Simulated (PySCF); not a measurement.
**Dipole response of Rn(2+) (radon, charge +2)**

[Xe] 4f14 5d10 6s2 6p4, high-spin 3P determinant. Computed with PySCF 2.14 in aug-cc-pVQZ-PP with ECP60MDF (7s7p5d3f2g, 92 functions), with scalar relativity through the core potential. Coupled (time-dependent) response in atomic units; α is the mean over directions.

| method | mean α (bohr³) | α xx, yy, zz | C₆ (like pair) | S(−4) |
| --- | --- | --- | --- | --- |
| UHF | 15.23 | 14.96, 15.75, 14.96 | 128.1 | 34.69 |
| PBE | 15.51 | 15.12, 16.28, 15.12 | 130.7 | 37.32 |
| PBE0 | 15.32 | 14.97, 16.01, 14.97 | 128.9 | 35.82 |

S(−4) is the Cauchy moment in α(ω) = α(0) + S(−4) ω² + …

Spin-orbit coupling is absent.

α(iu) at PBE:

| u (hartree) | α(iu) (bohr³) |
| --- | --- |
| 0 | 15.51 |
| 0.0500 | 15.42 |
| 0.100 | 15.15 |
| 0.200 | 14.17 |
| 0.300 | 12.83 |
| 0.500 | 10.01 |
| 0.750 | 7.231 |
| 1.00 | 5.390 |
| 1.50 | 3.359 |
| 2.00 | 2.342 |
| 3.00 | 1.362 |
| 5.00 | 0.6334 |

For an ion, C₆ is the dispersion term alone; charge-induced terms of lower order in 1/R come first.

The components differ because the open shell of this determinant is not spherical; for a pure term their mean is the scalar polarisability.

Energies and moments cover only the electrons outside the core potential. Spin-orbit coupling is strong in this species (close to jj coupling), so the high-spin LS determinant is a model state, not a physical level.
